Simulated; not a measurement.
Total energies of Al(NHMe2)Me3 (C₅H₁₆AlN) from the program at PBE0-D4/def2-TZVP, gas phase (1 Eh = 27.2114 eV = 2625.5 kJ/mol). The reference geometry is relaxed at PBE0-D4/def2-SVP.

```xyz
23

Al   -0.105    0.919   -0.045
N     0.492   -1.084   -0.163
C    -0.440   -1.903   -0.939
C     0.777   -1.654    1.155
H     1.371   -1.018   -0.681
H    -0.571   -1.466   -1.937
H    -1.418   -1.908   -0.436
H    -0.087   -2.944   -1.037
H     1.154   -2.689    1.082
H     1.518   -1.031    1.672
H    -0.145   -1.656    1.752
C    -1.775    0.800    1.024
H    -2.220    1.806    1.122
H    -1.622    0.436    2.055
H    -2.558    0.170    0.565
C    -0.299    1.358   -1.974
H     0.583    1.080   -2.582
H    -0.412    2.450   -2.098
H    -1.183    0.905   -2.455
C     1.486    1.712    0.845
H     2.443    1.449    0.356
H     1.584    1.454    1.914
H     1.426    2.815    0.804
```

```csv
state,geometry,energy (Eh)
charge 0 singlet,reference,-497.06813
charge 1 doublet,reference,-496.75050
free Al atom (doublet),–,-242.24894
free N atom (quartet),–,-54.54382
free C atom (triplet),–,-37.80537
free H atom (doublet),–,-0.50104
```

(1) Work out the vertical ionisation energy to the doublet.

(2) What is the binding energy per atom against free atoms?

(1) E(charge 1 doublet) − E(charge 0 singlet) = -496.75050 − (-497.06813) = 0.31763 Eh = 8.64 eV. For comparison, −ε of the highest occupied level is 6.77 eV at this level, 1.87 eV less.

(2) Atoms: 1 × (-242.24894) + 1 × (-54.54382) + 5 × (-37.80537) + 16 × (-0.50104) = -493.83625 Eh. Binding: -493.83625 − (-497.06813) = 3.23188 Eh = 87.94 eV, or 3.82 eV for each of 23 atoms (no zero-point energy, no counterpoise term).

Time and hardware: of two timed runs behind this (PBE0-D4/def2-TZVP single point; inputs of 23 atoms), the shorter needed 1.9 s of wall time and the longer 3 s, on one NVIDIA H100 GPU, with 2 threads of AMD EPYC 7R13. Launch command: `dft run in.yaml --threads 2 --pin off --events-out ev --progress --plain --max-ram 20480MiB --backend cuda --devices 0, --max-vram 18GiB`. The hosts and some GPUs were shared, so the times are rough. The program was a development build.
